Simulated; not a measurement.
Minus the highest occupied eigenvalue as an estimate of the ionisation energy, Ra80+ to Ra87+. The LB94 potential has the -1/r tail that LDA and GGA lack but no energy functional. All-electron calculation, Dirac Kohn-Sham, LB94 model potential, spin-unpolarised, spherical densities, finite nucleus; open shells fill j = l - 1/2 first; Fermi nuclear charge, rms radius 5.7211 fm. Program: a radial shooting solver on a logarithmic mesh with Libxc functionals.

| species | configuration | HOMO | -e(HOMO) (eV) | <r> (bohr) | IE, NIST (eV) | kind |
|---|---|---|---|---|---|---|
| Ra80+ | [He] 2s2 2p4 | 2p3/2 | 23709 | 0.0571 | 23750 | theory |
| Ra81+ | [He] 2s2 2p3 | 2p3/2 | 24125 | 0.0568 | 24160 | theory |
| Ra82+ | [He] 2s2 2p2 | 2p1/2 | 27882 | 0.0474 | 27830 | theory |
| Ra83+ | [He] 2s2 2p1 | 2p1/2 | 28380 | 0.0471 | 28370 | theory |
| Ra84+ | [He] 2s2 | 2s1/2 | 29120 | 0.0582 | 29050 | theory |
| Ra85+ | [He] 2s1 | 2s1/2 | 29518 | 0.0579 | 29479.8 | theory |
| Ra86+ | [He] | 1s1/2 | 117163 | 0.0145 | 116853.5 | theory |
| Ra87+ | 1s1 | 1s1/2 | 118741 | 0.0144 | 118930 | theory |

Reference values: NIST Atomic Spectra Database (exp. = measured, semi-emp. = semi-empirical, theory = theoretical value adopted there). Spin polarisation and multiplet splitting are left out.

Beside tabulated values, note that spin-unpolarised runs miss the spin-polarisation part of the exchange energy of open shells.

Run times: 8 timed runs behind this took 0.03 to 0.07 s of wall time each (median 0.06 s), on one thread (processor not recorded).
